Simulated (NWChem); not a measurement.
```tsv
	SMILES	formula	geometry optimised at
A	[ZnH][Br]	ZnHBr	PBE-D3(BJ)/def2-SVP
B	N#CC1=CCC1	C5H5N	PBE0/def2-SVP
C	[Cl][Mg][SeH]	MgHSeCl	PBE0/def2-SVP
D	C[N](C)[InH2]	C2H8InN	PBE0/def2-SVP
```

Question: Rank by dipole moment, lowest first, as NWChem gives it at B3PW91/def2-SVP; def2 core potentials past Kr. Flexible species stand in one conformer each, which need not be the lowest.

Answer: D (0.23 D), C (1.01 D), A (1.80 D), B (4.31 D)
